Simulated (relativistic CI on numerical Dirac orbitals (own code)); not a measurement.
What each ingredient does to the levels of No83+

Base calculation: Dirac-Coulomb-Breit CI, orbitals from a KLI potential per configuration, model QED (radiative potential, 1s self-energy scaled to tabulated hydrogen-like ionisation energies), unscaled Slater integrals.

Configurations in the expansion (outside the closed core [Ne]): 3s²3p⁶3d, 3s²3p⁵3d², 3s3p⁶3d², 3s²3p⁶4s, 3s²3p⁶4p, 3s²3p⁶4d, 3s²3p⁵3d4s, 3s²3p⁶4f, 3s²3p⁵3d4p, 3s²3p⁵3d4d, 3s²3p⁵3d4f, 3s3p⁶3d4s, 3s²3p⁶5s, 3s²3p⁶5p, 3s3p⁶3d4p, 3s²3p⁶5d, 3p⁶3d²4p, 3s²3p⁶5f, 3s²3p⁶5g, 3s3p⁶3d4d, 3p⁶3d³, 3p⁵3d⁴, 3p⁵3d³4s, 3p⁶3d²4s, 3p⁵3d²4s², 3p⁶3d²4d, 3p⁵3d³4d, 3p⁵3d²4s4d. Double excitations out of closed p, d and f shells are left out; levels of such configurations are missing from the list, as are those of other unlisted configurations, and high levels can miss mixing partners. These lack a partner that the ground configuration has and come out too high: 3s²3p⁵3d4p, 3s²3p⁵3d4f.

The lowest level and the first level of each name with at least 55 % of one term (blank where a level has no safe partner in the second run):

```
            Level  Base (eV)  Shift (eV)
   3s²3p⁶3d ²D3/2       0.00        0.00
   3s²3p⁶3d ²D5/2     341.93        0.00
 3s²3p⁵3d² ⁴D°1/2     397.62       -0.64
 3s²3p⁵3d² ⁴G°9/2     726.21       -0.65
3s²3p⁵3d² ²H°11/2     741.61       -0.65
 3s²3p⁵3d² ²G°9/2     769.19       -0.65
 3s²3p⁵3d² ²F°5/2     807.60       -0.65
 3s²3p⁵3d² ²P°1/2     816.16       -0.65
3s²3p⁵3d² ⁴G°11/2    1066.07       -0.65
 3s²3p⁵3d² ²H°9/2    2470.91       -0.65
   3s3p⁶3d² ⁴F3/2    2494.92       -0.43
   3s3p⁶3d² ⁴F7/2    2831.35       -0.44
   3s3p⁶3d² ⁴P3/2    2847.59       -0.44
   3s3p⁶3d² ²G9/2    2855.73       -0.44
```

At this charge energies of transitions that change n are usually good to better than 1 %, and those within a shell (Δn = 0) to a few per cent.

Question: One thing was changed in a second run, which moved the levels as shown. Which?
A. QED terms removed
B. configuration mixing switched off
C. Breit term removed
D. one mean potential for all configurations

Answer: D. One mean potential for all configurations. One potential for all configurations removes the relaxation of the orbitals, which moves whole configurations and changes the integrals a little.

LS names give the leading component of a level, which can be under half, so a name can repeat, a term be missing and a line seem to break the LS rules.

Of two timed runs behind this, the shorter took 4.4 s of wall time and the longer 4.9 s, on one thread of Arm Neoverse N1. The hosts were shared with other jobs.
